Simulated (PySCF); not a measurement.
**Finite-field polarisability of P⁻ (phosphorus, charge -1)**

[Ne] 3s2 3p4, high-spin 3P determinant. All numbers are calculated (PySCF 2.14, the non-relativistic Hamiltonian (point nucleus), in aug-cc-pV(Q+d)Z). Frozen: [Ne]. Energy changes in a uniform field (μhartree):

```csv
axis,F (au),HF,MP2,CCSD,CCSD(T)
x,0.0018,-95.265,-103.910,-102.837,-105.887
x,0.0036,-381.324,-415.992,-411.735,-423.973
y,0.0014,-103.050,-110.045,-109.104,-113.065
y,0.0028,-413.999,-439.348,-437.388,-452.979
```

By symmetry the remaining axis equals x.

**Question.** Derive α along x at CCSD(T) from the two fields.

**Answer.** With ΔE = −αF²/2 − γF⁴/24, α = −(16 ΔE(F) − ΔE(2F))/(6F²) = 65.34 bohr³.

**Question.** And the mean polarisability at each level?

**Answer.** The components xx, yy, zz at CCSD(T) are 65.34, 115.3, 65.34, the third axis being equal by symmetry to one of the two computed. Means: HF 74.20, MP2 80.20, CCSD 79.39, CCSD(T) 82.00 bohr³.

The polarisability of an anion needs two sets of diffuse s and p functions; this basis lacks them, so these values show the method and not the converged property.
